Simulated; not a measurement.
Reactions of CH₅F₂NOSi (`CO[Si](N)(F)F`).

Calculated with an electronic-structure code (gas phase, PBE0-D4/def2-TZVP geometries, no zero-point term in ΔE). CCSD(T)/CBS adds triple-zeta CCSD(T) − MP2 to the extrapolated MP2 energy (def2 sets, frozen cores). This one scheme is used for every species. Functionals use def2-TZVPP. For Ga, Se outer-core shells are correlated without core-valence functions, which leaves a few kJ/mol of doubt a bond. Scalar relativity is left out up to krypton. One conformer a species, not always the lowest.

```tsv
reaction	B2PLYP (kcal/mol)	ωB97M-V (kcal/mol)	CCSD(T)/CBS(def2) (kcal/mol)
`CO[Si](N)(F)F` + `N[SiH2]C[SiH2]Cl` → `N[SiH2]C[Si](N)(F)F` + `CO[SiH2]Cl`	-0.4	-1.2	-0.3
`CO[Si](N)(F)F` + `C=CC(F)F` → `C=C[Si](N)(F)OC` + trifluoromethane	37.7	36.2	38.3
`CO[Si](N)(F)F` + `F[SiH2][SeH]` → `CO[Si](F)(F)F` + `N[SiH2][SeH]`	0.9	1.4	0.7
`CO[Si](N)(F)F` + `[SiH3]B1C[SiH]1[SiH3]` → `CO[Si](N)(F)[SiH3]` + `F[SiH]1CB1[SiH3]`	11.0	10.6	12.0
`CO[Si](N)(F)F` + `C[Se]CO` → `CO[SiH](N)F` + `OC[Se]CF`	58.8	58.3	60.1
`CO[Si](N)(F)F` + `C[S][Ga]([Cl])[Cl]` → `CO[Si](F)(F)SC` + `[NH2][Ga]([Cl])[Cl]`	14.9	14.5	14.2
`CO[Si](N)(F)F` + `N[SiH3]` → `N[SiH2][Si](N)(F)F` + CH₃OH	33.1	32.8	32.2
`CO[Si](N)(F)F` + `[CH3][Al]([OH])[OH]` → `N[Si](O)(F)F` + `C[O][Al]([CH3])[OH]`	1.0	1.2	1.2
`CO[Si](N)(F)F` + `CC(Cl)[SiH2]N` → `N[SiH2][Si](N)(F)F` + `COC(C)Cl`	40.8	41.8	42.0
`CO[Si](N)(F)F` + `C[NH][Al]([OH])[F]` → `CN[Si](N)(F)F` + `C[O][Al]([OH])[F]`	-0.4	-0.4	-0.3
```

Largest T1 diagnostic: 0.015, for `[SiH3]B1C[SiH]1[SiH3]`.

Wall times of runs on species here (5 to 15 atoms): PBE0-D4/def2-TZVPP single point (30 runs), 0.6 to 6 s each on 2 to 4 threads, plus one NVIDIA H100 GPU for 5 of the runs; PBE0-D4/def2-TZVP vibrational analysis (17 runs), 11 s to 4 min each on 2 to 4 threads. They ran on various AMD EPYC, Arm Neoverse and Intel Xeon processors (where recorded). Some hosts and some GPUs were shared, and the program was a development build.
